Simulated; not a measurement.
Species: Rf2+. Configuration: [Rn] 5f14 7s2 (the NIST ground configuration).

Calculated with a radial shooting solver on a logarithmic mesh with Libxc functionals: scalar-relativistic Kohn-Sham, LDA (Slater exchange, Perdew-Wang correlation), spin-polarised, spherical densities, point nucleus.

Energy parts (eV):
part                       energy
total                 -1047789.34
kinetic                1321537.87
electron-nucleus      -2733660.15
Hartree                 379969.90
exchange-correlation    -15636.96

Orbitals (lengths in bohr, moments of r in powers of bohr; <r^-3> diverges for s and p1/2; r(max) is where P^2 peaks):
orbital,occ.,eigenvalue (eV),<r^-3>,r(max)
1s,2,-158220.2,-,0.006315
2s,2,-31107.31,-,0.03935
2p,6,-24422.58,81770,0.03522
3s,2,-8162.816,-,0.1127
3p,6,-6359.873,20840,0.1191
3d,10,-5107.553,2027,0.09804
4s,2,-2237.585,-,0.2498
4p,6,-1653.160,5840,0.2741
4d,10,-1176.196,529.5,0.2765
4f,14,-706.1083,123.3,0.2348
5s,2,-545.2983,-,0.5038
5p,6,-355.1353,1570,0.5694
5d,10,-188.2650,120.9,0.6318
5f,14,-36.4600,16.44,0.7421
6s,2,-96.9015,-,1.043
6p,6,-52.2176,247.6,1.278
7s,2,-20.7169,-,2.523

The highest occupied level is 7s at -20.717 eV. Summed over all electrons, <r^2> = 60.97 bohr^2, which gives a Langevin (diamagnetic) susceptibility term of -48.3 x 10^-6 cm^3/mol. For comparison, the ionisation energy in NIST's Atomic Spectra Database is 23.84 eV (theoretical). In exact Kohn-Sham theory the highest level is minus the ionisation energy, but local and semilocal functionals leave it too shallow, through self-interaction and a potential that decays too fast; potentials with the right tail come closer.

Beside tabulated values, note that scalar-relativistic runs lack spin-orbit coupling.

Time and hardware: the calculation behind this took 0.5 s (wall time) on one thread (processor not recorded).
